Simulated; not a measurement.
Species: Cn. Configuration: [Rn] 5f14 6d10 7s2 (a chosen configuration; the ground configuration is not known).

All-electron calculation, scalar-relativistic Kohn-Sham, exchange-only PBE, spin-polarised, spherical densities, point nucleus. Program: a radial shooting solver on a logarithmic mesh with Libxc functionals.

Energy parts (Ry):
part                    energy
total              -94125.5697
kinetic            127148.8023
electron-nucleus  -253368.6603
Hartree             33449.4480
exchange            -1355.1598

Orbitals (lengths in bohr, moments of r in powers of bohr; r(90%) holds 90 % of the orbital's charge):
[
 {"orbital": "1s", "occ.": "2", "eigenvalue (Ry)": "-14244.02", "r(90%)": "0.0186"},
 {"orbital": "2s", "occ.": "2", "eigenvalue (Ry)": "-2900.742", "r(90%)": "0.0648"},
 {"orbital": "2p", "occ.": "6", "eigenvalue (Ry)": "-2159.279", "r(90%)": "0.0685"},
 {"orbital": "3s", "occ.": "2", "eigenvalue (Ry)": "-776.2422", "r(90%)": "0.158"},
 {"orbital": "3p", "occ.": "6", "eigenvalue (Ry)": "-578.9518", "r(90%)": "0.176"},
 {"orbital": "3d", "occ.": "10", "eigenvalue (Ry)": "-463.1326", "r(90%)": "0.167"},
 {"orbital": "4s", "occ.": "2", "eigenvalue (Ry)": "-221.1594", "r(90%)": "0.327"},
 {"orbital": "4p", "occ.": "6", "eigenvalue (Ry)": "-157.5417", "r(90%)": "0.371"},
 {"orbital": "4d", "occ.": "10", "eigenvalue (Ry)": "-113.4838", "r(90%)": "0.392"},
 {"orbital": "4f", "occ.": "14", "eigenvalue (Ry)": "-72.57102", "r(90%)": "0.384"},
 {"orbital": "5s", "occ.": "2", "eigenvalue (Ry)": "-56.98393", "r(90%)": "0.634"},
 {"orbital": "5p", "occ.": "6", "eigenvalue (Ry)": "-35.89118", "r(90%)": "0.742"},
 {"orbital": "5d", "occ.": "10", "eigenvalue (Ry)": "-19.87225", "r(90%)": "0.852"},
 {"orbital": "5f", "occ.": "14", "eigenvalue (Ry)": "-5.23350", "r(90%)": "1.07"},
 {"orbital": "6s", "occ.": "2", "eigenvalue (Ry)": "-10.02277", "r(90%)": "1.30"},
 {"orbital": "6p", "occ.": "6", "eigenvalue (Ry)": "-4.40774", "r(90%)": "1.67"},
 {"orbital": "6d", "occ.": "10", "eigenvalue (Ry)": "-0.51493", "r(90%)": "2.72"},
 {"orbital": "7s", "occ.": "2", "eigenvalue (Ry)": "-0.62875", "r(90%)": "3.68"}
]

The highest occupied level is 6d at -7.006 eV. The density falls to 0.001 e/bohr^3 at r = 4.35 bohr.

Run time: the run behind this took 0.33 s of wall time on one thread (processor not recorded).
